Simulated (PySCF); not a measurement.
HS, charge -1, singlet, at a GFN2-xTB geometry (a state made from the parent by changing its charge); HF/3-21G in PySCF.

The PySCF input:
```python
from pyscf import gto, scf

mol = gto.Mole()
mol.atom = '''
    S    -0.000000   -0.000000   -0.078642
    H     0.000000    0.000000    1.258277
'''
mol.basis = '3-21g'
mol.charge = -1
mol.spin = 0
mol.verbose = 4
mol.build()

mf = scf.RHF(mol)
mf.diis = False
mf.damp = 0.3
mf.diis_start_cycle = 200
mf.max_cycle = 150
mf.kernel()
mf.analyze()
```

Task: Write the output that PySCF gives for this input, abridged.

Result: 
```
PySCF version 2.14.0

[INPUT] verbose = 4
[INPUT] num. atoms = 2
[INPUT] num. electrons = 18
[INPUT] charge = -1
[INPUT] spin (= nelec alpha-beta = 2S) = 0
[INPUT] symmetry False subgroup None
[INPUT] Mole.unit = angstrom
[INPUT] Symbol           X                Y                Z      unit          X                Y                Z       unit  Magmom
[INPUT]  1 S      0.000000000000   0.000000000000  -0.078642000000 AA    0.000000000000   0.000000000000  -0.148611841888 Bohr   0.0
[INPUT]  2 H      0.000000000000   0.000000000000   1.258277000000 AA    0.000000000000   0.000000000000   2.377798918839 Bohr   0.0

nuclear repulsion = 6.3330952546265
number of shells = 9
number of NR pGTOs = 30
number of NR cGTOs = 15
basis = 3-21g
ecp = {}

******** <class 'pyscf.scf.hf.RHF'> ********
method = RHF
initial guess = minao
damping factor = 0.3
level_shift factor = 0
DIIS disabled
SCF conv_tol = 1e-09
SCF conv_tol_grad = None
SCF max_cycles = 150
direct_scf = True
direct_scf_tol = 1e-13
Set gradient conv threshold to 3.16228e-05
Initial guess from minao.
init E= -395.624638336072
  HOMO = -0.299307541304036  LUMO = 0.152447923417825  gap/eV = 12.29289
cycle= 1 E= -396.104055197253  delta_E= -0.479  |g|= 0.343  |ddm|= 1.13
  HOMO = -0.089171485694133  LUMO = 0.391143914268234  gap/eV = 13.07005
cycle= 2 E= -396.146805047289  delta_E= -0.0427  |g|= 0.0494  |ddm|= 0.562
  HOMO = -0.0676793469550358  LUMO = 0.451225083086957  gap/eV = 14.12011
cycle= 3 E= -396.147859683332  delta_E= -0.00105  |g|= 0.0185  |ddm|= 0.11
  HOMO = -0.0642987651900032  LUMO = 0.469856541985639  gap/eV = 14.53511
cycle= 4 E= -396.14801516362  delta_E= -0.000155  |g|= 0.0078  |ddm|= 0.0435
  HOMO = -0.0637072784922264  LUMO = 0.476014849182002  gap/eV = 14.68659
cycle= 5 E= -396.148046574742  delta_E= -3.14e-05  |g|= 0.00359  |ddm|= 0.0195
  HOMO = -0.0636522141729425  LUMO = 0.478121721891778  gap/eV = 14.74242
cycle= 6 E= -396.148053619333  delta_E= -7.04e-06  |g|= 0.00175  |ddm|= 0.00903
  HOMO = -0.0636894035967776  LUMO = 0.478866665679713  gap/eV = 14.76370
cycle= 7 E= -396.148055297007  delta_E= -1.68e-06  |g|= 0.000877  |ddm|= 0.00423
  HOMO = -0.0637270407766175  LUMO = 0.479140307146613  gap/eV = 14.77217
cycle= 8 E= -396.14805571195  delta_E= -4.15e-07  |g|= 0.000446  |ddm|= 0.002
  HOMO = -0.0637517630229724  LUMO = 0.479245345449017  gap/eV = 14.77570
cycle= 9 E= -396.148055817265  delta_E= -1.05e-07  |g|= 0.000229  |ddm|= 0.000956
  HOMO = -0.0637660546565916  LUMO = 0.479287637563236  gap/eV = 14.77724
cycle= 10 E= -396.148055844517  delta_E= -2.73e-08  |g|= 0.000118  |ddm|= 0.00046
  HOMO = -0.063773876973999  LUMO = 0.479305504412961  gap/eV = 14.77794
cycle= 11 E= -396.148055851678  delta_E= -7.16e-09  |g|= 6.12e-05  |ddm|= 0.000223
  HOMO = -0.0637780465724998  LUMO = 0.47931339776545  gap/eV = 14.77827
cycle= 12 E= -396.148055853585  delta_E= -1.91e-09  |g|= 3.19e-05  |ddm|= 0.000109
  HOMO = -0.0637802397958668  LUMO = 0.479317022610889  gap/eV = 14.77843
cycle= 13 E= -396.148055854098  delta_E= -5.14e-10  |g|= 1.67e-05  |ddm|= 5.37e-05
  HOMO = -0.0637818771871216  LUMO = 0.479319476904255  gap/eV = 14.77854
Extra cycle  E= -396.14805585427  delta_E= -1.72e-10  |g|= 5.36e-06  |ddm|= 3.81e-05
converged SCF energy = -396.14805585427
**** SCF Summaries ****
Total Energy =                        -396.148055854270353
Nuclear Repulsion Energy =               6.333095254626495
One-electron Energy =                 -566.565161057820205
Two-electron Energy =                  164.084009948923409
Two-electron Coulomb Energy =          189.668831682229097
DFT Exchange-Correlation Energy =      -25.584821733305688
HOMO-LUMO gap [eV] =                    14.778540594165165
**** MO energy ****
MO #1   energy= -90.9674292077941  occ= 2
MO #2   energy= -8.56296828704829  occ= 2
MO #3   energy= -6.24019593136377  occ= 2
MO #4   energy= -6.23556350929639  occ= 2
MO #5   energy= -6.23556350929638  occ= 2
MO #6   energy= -0.616185926990497 occ= 2
MO #7   energy= -0.213103196669393 occ= 2
MO #8   energy= -0.0637818771871255 occ= 2
MO #9   energy= -0.0637818771871216 occ= 2
MO #10  energy= 0.479319476904255  occ= 0
MO #11  energy= 0.91415146507261   occ= 0
MO #12  energy= 0.983240772205325  occ= 0
MO #13  energy= 1.01525329846386   occ= 0
MO #14  energy= 1.01525329846387   occ= 0
MO #15  energy= 1.47339493646411   occ= 0
 ** Mulliken pop on meta-lowdin orthogonal AOs  **
 ** Mulliken pop  **
pop of  0 S 1s            2.00000
pop of  0 S 2s            1.99989
pop of  0 S 3s            1.84351
pop of  0 S 4s            0.01340
pop of  0 S 2px           1.99997
pop of  0 S 2py           1.99997
pop of  0 S 2pz           1.99983
pop of  0 S 3px           1.98619
pop of  0 S 3py           1.98619
pop of  0 S 3pz           1.11602
pop of  0 S 4px           0.01384
pop of  0 S 4py           0.01384
pop of  0 S 4pz           0.00362
pop of  1 H 1s            1.02115
pop of  1 H 2s            0.00259
 ** Mulliken atomic charges  **
charge of    0S =     -0.97626
charge of    1H =     -0.02374

WARN: System has nonzero charge -1; the dipole moment is origin-dependent.
Location of origin: [0. 0. 0.]

Dipole moment(X, Y, Z, Debye):  0.00000, -0.00000,  1.03075
```
